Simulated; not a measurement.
`BSC#C` + `[OH][Al]([OH])[F]` → `B[O][Al]([OH])[F]` + `C#CS`  (ligand exchange at a B–S bond)

Isolated molecules relaxed with PBE0-D4/def2-TZVP; ΔE leaves out vibrations. CCSD(T)/CBS adds triple-zeta CCSD(T) − MP2 to the extrapolated MP2 energy (def2 sets, frozen cores). This one scheme is used for every species. DFT in def2-TZVPP. Each species was taken in one conformer, which may not be the lowest.

```
   level  ΔE (kJ/mol)
  B2PLYP        -86.7
PBE-QIDH        -62.4
```

Task: What does CCSD(T)/CBS give? (An estimate is asked.)

Result: The calculation gave: -75.5 kJ/mol. The listed levels differ from it by -11.2, 13.1 kJ/mol.

Task: What do rigid-rotor, harmonic-oscillator terms from PBE0-D4/def2-TZVP frequencies (298.15 K, 1 bar) make of the CCSD(T)/CBS value? (Estimate.)

Result: The calculation gave: ΔZPE = -7.7 kJ/mol, ΔH = -79.8 kJ/mol, ΔS = 33 J/(mol·K), ΔG = -89.7 kJ/mol.

Largest T1 diagnostic among the species: 0.014.

From r2SCAN to r2SCAN0 (25 % exact exchange), in def2-TZVPP and without D4, ΔE moves by −6.5 kJ/mol. Leaving LDA and LC-ωPBE aside and taking each functional with its dispersion term where it has one, the values, not all of them listed here, spread over 64.2 kJ/mol, from BHLYP-D4 to revPBE-D4. LDA lies +17.5 kJ/mol from PBE without D4. In def2-TZVPP, CCSD(T) changes the Hartree–Fock value by +80.6 kJ/mol (the triples alone add +15.3 kJ/mol) and MP2 changes it by +100.9 kJ/mol.

CCSD(T)/CBS has its own doubt, a few kJ/mol and more with outer-core shells, so smaller differences from it don't rank the levels.

Wall times of runs on species here (5 to 8 atoms): revPBE-D4/def2-TZVPP single point (4 runs), 1.5 to 2.5 s each; BHLYP-D4/def2-TZVPP single point (4 runs), 1.9 to 3.6 s each; PBE0-D4/def2-TZVP relaxation (4 runs), 15 to 32 s each; PBE0-D4/def2-TZVP vibrational analysis (4 runs), 43 s to 2.1 min each. They ran on 2 threads of Arm Neoverse V1 or Intel Xeon Platinum 8259CL (where recorded). Some hosts were shared with other jobs. The program was a development build.
